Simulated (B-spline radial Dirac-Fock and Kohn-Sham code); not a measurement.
Anomalous scattering factors of Rf, 593.9 eV to 5.4147 keV

Calculated with a radial atomic solver, using the dispersion relation over Dirac-Hartree-Slater subshell photoionisation cross sections, with the Kissel-Pratt high-energy constant (isolated atom, no bound-bound lines or fine structure). The forward scattering factor is f₀ + f′ + i f″.

Edges near this range: M3 6009.1 eV, M4 5336.0 eV, M5 5013.5 eV, N1 2237.0 eV, N2 2034.3 eV, N3 1554.2 eV, N4 1232.7 eV, N5 1149.2 eV, N6 724.3 eV, N7 700.3 eV, O1 534.8 eV, O2 447.8 eV.

| hν (eV) | λ (Å) | f′ (e) | f″ (e) |
| --- | --- | --- | --- |
| 593.9 | 20.88 | -74.739 | 8.705 |
| 630.1 | 19.68 | -76.316 | 8.887 |
| 738.3 | 16.79 | -87.447 | 10.207 |
| 789.1 | 15.71 | -101.683 | 20.055 |
| 825.7 | 15.02 | -102.640 | 39.248 |
| 1000 | 12.40 | -62.211 | 51.689 |
| 1194 | 10.38 | -52.077 | 49.247 |
| 1253.6 | 9.890 | -49.030 | 50.039 |
| 1366 | 9.076 | -40.843 | 47.522 |
| 1486.9 | 8.338 | -36.399 | 43.957 |
| 2000 | 6.199 | ? | ? |
| 2700 | 4.592 | -19.501 | 24.721 |
| 2984.4 | 4.154 | -18.927 | 21.838 |
| 4000 | 3.100 | -20.263 | 14.937 |
| 4510.9 | 2.749 | -23.239 | 12.706 |
| 5414.7 | 2.290 | -28.823 | 30.565 |

Q: What are f′ and f″ at 2000 eV?

A: f′ = -24.535 and f″ = 34.285 electrons. By the optical theorem f″ corresponds to a photoabsorption cross section 2 rₑ λ f″ = 1.20e+06 b.
